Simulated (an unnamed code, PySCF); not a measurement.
trans-dichloroethylene (C₂H₂Cl₂), SMILES Cl/C=C/Cl.

Coordinates come from a TPSSh-D3(BJ)/def2-SVP optimisation.

Vertical ionisation energy (IE) and electron affinity (EA) in eV. Rows of orbital energies are one-electron estimates. Where ΔSCF, EOM or ADC give a negative EA the extra electron is unbound and the value depends on the basis.

```
level                                                                     IE     EA
----------------------------------------------------------------------  ----  -----
−ε(HOMO), −ε(LUMO), r2SCAN/def2-TZVPD (PySCF)                           6.47   1.59
−ε(HOMO), −ε(LUMO), PBE/def2-TZVPD (PySCF)                              6.26   1.78
ΔSCF, ωB97X-V/def2-SVPD (unnamed code), final states of multiplicity 2 and 2   [?]    [?]
ΔSCF, PBE/def2-SVPD (unnamed code), final states of multiplicity 2 and 2      9.44  -1.09
```

**Question.** Fill in the missing entries. (The exact figures need the calculation; the answer reports its results.)

**Answer.** 
- ΔSCF, ωB97X-V/def2-SVPD (unnamed code), final states of multiplicity 2 and 2, IE: 9.82
- ΔSCF, ωB97X-V/def2-SVPD (unnamed code), final states of multiplicity 2 and 2, EA: -1.20

**Question.** What vertical singlet–triplet gap does ΔSCF give with ωB97X-V/def2-SVPD (unnamed code) and with PBE/def2-SVPD (unnamed code)? (Estimate from the structure and the level; the computed values follow.)

**Answer.** 3.95 and 3.81 eV (triplet above singlet where positive).
